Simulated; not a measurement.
These are the eigenvalues of the occupied orbitals of an atom or ion with whole-number occupations (eV). All-electron calculation, Dirac Kohn-Sham, PBE, spin-unpolarised, spherical densities, finite nucleus; Fermi nuclear charge, rms radius of each element as measured or else 0.836 A^(1/3) + 0.57 fm. Program: a radial shooting solver on a logarithmic mesh with Libxc functionals.

orbital  eigenvalue
1s1/2     -150362.1
2s1/2     -32774.61
2p1/2     -31922.80
2p3/2     -25740.00
3s1/2     -11644.21
3p1/2     -11260.12
3p3/2     -9741.062
3d3/2     -9162.102
3d5/2     -8866.909
4s1/2     -5730.789
4p1/2     -5558.898

Which element is it, and in what charge state? The configuration may be excited. Open shells, if any, fill j = l - 1/2 first.

Answer. Z = 101, mendelevium, charge +69: Md69+ in [Ar] 3d10 4s2 4p2. The list shows which subshells hold electrons but not how many an open one holds; the 1s level, -5525.7 hartree, gives Z - s = 105.1 by -(Z - s)^2/2, which with screening and relativity narrows Z to a few neighbours, and the depths of the outer levels then fix element, charge and occupations together.

The calculation behind this needed 0.07 s on one thread (processor not recorded).
